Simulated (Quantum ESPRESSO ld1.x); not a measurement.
At2+, configuration [Hg] 6p3. Calculated with ld1.x of Quantum ESPRESSO 7.5: scalar-relativistic Kohn-Sham, LDA (Slater exchange, Perdew-Zunger correlation), spin-polarised, spherical densities, point nucleus; open shells are filled with parallel spins first.

Unscreened Slater integrals over Kohn-Sham orbitals (hartree). They are taken over the spin-up orbitals.

| integral | value |
|---|---|
| F0(6p,6p) | 0.38455 |
| F2(6p,6p) | 0.21110 |
| F0(6p,6s) | 0.42121 |
| G1(6p,6s) | 0.26325 |
| F0(6p,5d) | 0.46988 |
| F2(6p,5d) | 0.15300 |
| G1(6p,5d) | 0.054314 |
| G3(6p,5d) | 0.048186 |
| F0(6p,5p) | 0.48225 |
| F2(6p,5p) | 0.12180 |
| G0(6p,5p) | 0.020932 |
| G2(6p,5p) | 0.028497 |
| F0(6s,6s) | 0.47696 |
| F0(6s,5d) | 0.56247 |
| G2(6s,5d) | 0.11102 |
| F0(6s,5p) | 0.58345 |
| G1(6s,5p) | 0.047399 |
| F0(5d,5d) | 0.80338 |
| F2(5d,5d) | 0.42270 |
| F4(5d,5d) | 0.28433 |
| F0(5d,5p) | 0.88526 |
| F2(5d,5p) | 0.45349 |
| G1(5d,5p) | 0.55797 |
| G3(5d,5p) | 0.34891 |
| F0(5p,5p) | 1.0041 |
| F2(5p,5p) | 0.54156 |

Derived for the open shells (J is the average intra-shell exchange parameter used in DFT+U). 6p: J = F2/5 = 0.04222 hartree.

Cost: the calculation behind this took 0.86 s (wall time) on one thread (processor not recorded).
